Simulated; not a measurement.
Consider the redistribution: `C[SiH]1CO1` + `O[SiH]([SiH3])N[SiH3]` → `[SiH3]N[SiH]1CO1` + `C[SiH](O)[SiH3]`.

Calculated with an electronic-structure code (gas phase, PBE0-D4/def2-TZVP geometries, no zero-point term in ΔE). CCSD(T)/CBS is the MP2 limit (def2-TZVPP, def2-QZVPP) plus CCSD(T) − MP2 in def2-TZVPP, frozen cores. DFT in def2-TZVPP. One conformer a species, not always the lowest.

```csv
level,ΔE (kJ/mol)
ωB97M-V,-0.2
PBE0,-1.6
```

Problem. What does CCSD(T)/CBS give? (Best estimate.)

Solution. Computed: -2.0 kJ/mol. The listed levels differ from it by 1.8, 0.4 kJ/mol.

Largest T1 diagnostic among the species: 0.013.

The D4 term adds +4.7 kJ/mol with B3LYP and +2.6 kJ/mol with PBE0; it sums over pairs of atoms, weighted by their polarisabilities, and B3LYP, whose exchange is more repulsive, gets the larger term. In def2-TZVPP, CCSD(T) changes the Hartree–Fock value by +8.5 kJ/mol (the triples alone add +1.6 kJ/mol) and MP2 changes it by +8.4 kJ/mol.

B3LYP here is the variant with VWN-RPA as its local correlation; programs differ in this.

CCSD(T)/CBS has its own doubt, a few kJ/mol and more with outer-core shells, so smaller differences from it don't rank the levels.

Wall-clock times of runs on species here: PBE0-D4/def2-TZVP vibrational analysis (2 runs), 2.3 to 2.4 min each. They ran on 2 to 4 threads of Arm Neoverse V2 (where recorded). Some shared hosts; development build.
